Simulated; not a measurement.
Values are calculated unless marked as measured or tabulated.
Species: Rg I. Configuration: [Hg] 5f14 6p4 6d10 7s1 7p2 (a chosen configuration; the ground configuration is not known). Level of theory: Dirac Kohn-Sham, XLYP, spin-unpolarised, spherical densities, point nucleus; open shells fill j = l - 1/2 first (a radial shooting solver on a logarithmic mesh with Libxc functionals).

Normalised radial functions P(r) = r R(r) (large component), r in bohr:

```
   r/bohr * 5f5/2 (the largest magnitude, 1.29, reaches the edge; | marks zero)
 0.000631                             *
 0.001036                             *
 0.001702                             *
 0.002817                             *
 0.004625                             *
 0.007595                             *
  0.01257                             *
  0.02065                             *
   0.0339                             |*
  0.05612                             |  *
  0.09216                             |        *
   0.1513                             |              *
   0.2505                             |        *
   0.4114             *               |
   0.6756  *                          |
    1.118                *            |
    1.836                           * |
    3.016                             *
    4.992                             *
    8.197                             *
    13.46                             *
```

5f5/2: eigenvalue -75.109 eV, 1 radial node at r = 0.303 bohr, <r> = 0.720 bohr, 90 % of the charge inside 1.09 bohr.

Timing: the calculation behind this needed 0.27 s on one thread (processor not recorded).
